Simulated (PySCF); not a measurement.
## Ionisation energy of Am⁷⁹⁺ by level of theory

Am⁷⁹⁺ [Ne] 3s2 3p4 (3P) → Am⁸⁰⁺ [Ne] 3s2 3p3 (4S), as a difference of total energies. Calculation: PySCF 2.14, in an uncontracted even-tempered set (16 s from 27 bohr⁻², ratio 2.5; 13 p from 36 bohr⁻², ratio 2.5; 4 d from 140 bohr⁻², ratio 2.7; 4 f from 210 bohr⁻², ratio 2.7); scalar relativity by spin-free X2C-1e. Correlated levels: outer shells: 1s2 frozen; virtual orbitals above 40 to 60 times the deepest correlated orbital energy dropped. The calculations carry no spin-orbit coupling.

```tsv
method	ionisation energy (eV)
UHF	11171.0
LDA	11172.9
PBE	11175.6
PBE0	11174.9
r2SCAN	11174.9
PBEsol	11173.7
r2SCAN0	11174.4
MP2 (outer shells)	11172.4
SCS-MP2 (outer shells)	11172.4
```

Spin-orbit coupling is strong in these open shells (close to jj coupling). The scalar numbers leave it out and a first-order estimate fails, so it can dominate the gap to the real levels.

The ground level that NIST lists for one species does not belong to the high-spin term computed here, so part of any gap is the choice of state.

Breit and QED terms and the two-electron picture change are absent.

For comparison: 10830 ± 140 eV (theoretical estimate listed by NIST; NIST Atomic Spectra Database, ionization energies).
